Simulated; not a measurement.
System: AlH$_{5}$, the saddle point for hydrogen exchange between AlH$_{3}$ and H$_{2}$ (not a stable molecule), charge 0, singlet.
wB97X-D3(BJ)/def2-SVP geometry:
```
Al
H 1 1.5740
H 1 1.5740 2 133.31
H 1 1.6768 2 113.34 3 180.00
H 4 1.0832 1 74.63 2 90.00
H 4 1.0832 5 149.25 1 0.00
```
Charge 0, spin multiplicity 1.

Hartree-Fock and MP2 correlation energies in hartree. Open shells are spin-unrestricted; no spin-orbit coupling. Correlated methods leave the cores frozen. No relativity.

```tsv
basis	X	E(HF)	E(corr, MP2)
cc-pV(T+d)Z	3	-244.72851	-0.14148
cc-pV(Q+d)Z	4	-244.73234	-0.14978
cc-pV(5+d)Z	5	-244.73310	withheld
```

Task: Fit E(corr) = E∞ + A/X³ to X = 3 and 4, predict X = 5, and compare with the run.

Result: A = (-0.14148 - (-0.14978))/(1/27 - 1/64) = 0.3876; E∞ = -0.14978 - A/64 = -0.15584; at X = 5, E∞ + A/125 = -0.15274. The run gave -0.15276, 0.02 mEh below the prediction. The same form on X = 4 and 5 gives E∞ = -0.15589, 0.05 mEh below the first estimate.
